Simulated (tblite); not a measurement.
Species: C4H7O2P.
Atom-mapped SMILES: `[O:1]=[C:2]=[P:3][CH2:4][CH2:5][CH2:6][OH:7]` (hydrogens: H8, H9 on C4; H10, H11 on C5; H12, H13 on C6; H14 on O7)

Computed geometry: GFN2-xTB, gas phase.

Task: Give the optimised bond lengths and angles.

Result: 
```json
{"bond": "O1=C2", "length (bohr)": "2.199"}
{"bond": "C2=P3", "length (bohr)": "3.100"}
{"bond": "P3–C4", "length (bohr)": "3.569"}
{"bond": "C4–C5", "length (bohr)": "2.880"}
{"bond": "C5–C6", "length (bohr)": "2.896"}
{"bond": "C6–O7", "length (bohr)": "2.656"}
{"bond": "C4–H8, C4–H9", "length (bohr)": "2.063"}
{"bond": "C5–H10, C5–H11", "length (bohr)": "2.065"}
{"bond": "C6–H12, C6–H13", "length (bohr)": "2.071"}
{"bond": "O7–H14", "length (bohr)": "1.822"}
```

Bonds in one row agree within 0.02 bohr and their mean is given. A selection of angles:
```json
{"angle": "O1–C2–P3", "degrees": "173.9"}
{"angle": "C2–P3–C4", "degrees": "96.7"}
{"angle": "P3–C4–C5", "degrees": "113.3"}
{"angle": "P3–C4–H8", "degrees": "109.4"}
{"angle": "P3–C4–H9", "degrees": "105.3"}
{"angle": "C5–C4–H8", "degrees": "110.8"}
{"angle": "C5–C4–H9", "degrees": "109.9"}
{"angle": "H8–C4–H9", "degrees": "107.9"}
{"angle": "C4–C5–C6", "degrees": "110.6"}
{"angle": "C4–C5–H10", "degrees": "110.3"}
{"angle": "C6–C5–H10", "degrees": "108.9"}
{"angle": "H10–C5–H11", "degrees": "107.9"}
{"angle": "C5–C6–O7", "degrees": "112.8"}
{"angle": "C5–C6–H12", "degrees": "109.3"}
{"angle": "O7–C6–H12", "degrees": "110.6"}
{"angle": "O7–C6–H13", "degrees": "105.4"}
{"angle": "H12–C6–H13", "degrees": "108.4"}
{"angle": "C6–O7–H14", "degrees": "108.9"}
```

Torsions: C2–P3–C4–C5 -67° (synclinal); P3–C4–C5–C6 -179° (antiperiplanar); C4–C5–C6–O7 -62° (synclinal); H14–O7–C6–C5 -60° (synclinal). The mirror-image conformer, all signs reversed, is as good.

Of the pairs four or more bonds apart, C2···H11 is among the closest relative to their van der Waals radii: 2.77 Å, 95 % of the sum of Bondi's values. The 2 C–O bonds span 1.163 Å (O1=C2, drawn double) to 1.406 Å (C6–O7, drawn single), a spread of 0.243 Å. The C–P distances run from 1.640 Å (C2=P3, drawn double) to 1.889 Å (P3–C4, drawn single), a spread of 0.249 Å.

Point group: C1 (no symmetry element, even within 0.4 Å). Its GFN2-xTB frequencies are all real (lowest 32 cm⁻¹). The numbers are those of one conformer (C2–P3–C4–C5 -67°, P3–C4–C5–C6 -179°, C4–C5–C6–O7 -62°, C5–C6–O7–H -60°). 3 starts were optimised and ended at 0.00, 0.36 and 2.49 kcal/mol (GFN2-xTB); the lowest of these is shown.

Wall time of the runs with 14 atoms in the input: GFN2-xTB harmonic vibrations run, 0.29 s; GFN2-xTB geometry optimisation, 0.51 s. They ran on one thread of Arm Neoverse V2. This isn't a like-for-like benchmark. The hosts were shared with other jobs, which can slow a run.
